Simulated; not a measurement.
Reaction (substitution at a C–Si bond): `N=C(F)[SiH3]` + NH₃ → `N=C(N)F` + SiH₄

Program: an electronic-structure code. Geometries: PBE0-D4/def2-TZVP. ΔE: electronic, gas phase. CCSD(T)/CBS is the MP2 limit (def2-TZVPP, def2-QZVPP) plus CCSD(T) − MP2 in def2-TZVPP, frozen cores. This one scheme is used for every species. DFT in def2-TZVPP. Each species was taken in one conformer, which may not be the lowest.

```csv
level,ΔE (kJ/mol)
r2SCANh-D4,-23.7
CAM-B3LYP-D4,-22.4
PBE,-19.1
revPBE,-15.4
```

Task: What does CCSD(T)/CBS give? (An estimate is asked.)

Result: Computed: -5.9 kJ/mol. The listed levels differ from it by -17.8, -16.5, -13.2, -9.5 kJ/mol.

Largest T1 diagnostic among the species: 0.014.

At CCSD(T), def2-SVP lies −32.5 kJ/mol from the extrapolated value and def2-TZVPP −5.7 kJ/mol. From r2SCAN to r2SCAN0 (25 % exact exchange), in def2-TZVPP and without D4, ΔE moves by −3.2 kJ/mol. In def2-TZVPP, CCSD(T) changes the Hartree–Fock value by +18.8 kJ/mol (the triples alone add +2.2 kJ/mol) and MP2 changes it by +16.6 kJ/mol.

CCSD(T)/CBS has its own doubt, a few kJ/mol and more with outer-core shells, so smaller differences from it don't rank the levels.

Wall-clock times of runs on species here (4 to 8 atoms): PBE0-D4/def2-TZVPP single point (4 runs), 0.45 to 2.2 s each; PBE0-D4/def2-TZVP vibrational analysis (4 runs), 7.5 to 77 s each. They ran on 2 threads of various AMD EPYC and Arm Neoverse processors (where recorded). Some hosts were shared, and the program was a development build.
